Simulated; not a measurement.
Harmonic frequencies (cm⁻¹) at PBE0-D4/def2-TZVP from the program: 117, 302, 419, 563, 640, 2027.

Problem. Which molecule is it?
A. `[Cl][GeH][Br]`•
B. `[F][GeH][I]`•
C. `F[SiH]S`•
D. `[GeH2][SeH]`•

Solution. A.

Wall times of runs on species here: PBE0-D4/def2-TZVP vibrational analysis (4 runs), 38 s to 2 min each. They ran on 2 to 4 threads of Arm Neoverse V2 or Intel Xeon Platinum 8375C (where recorded). Some shared hosts; development build.
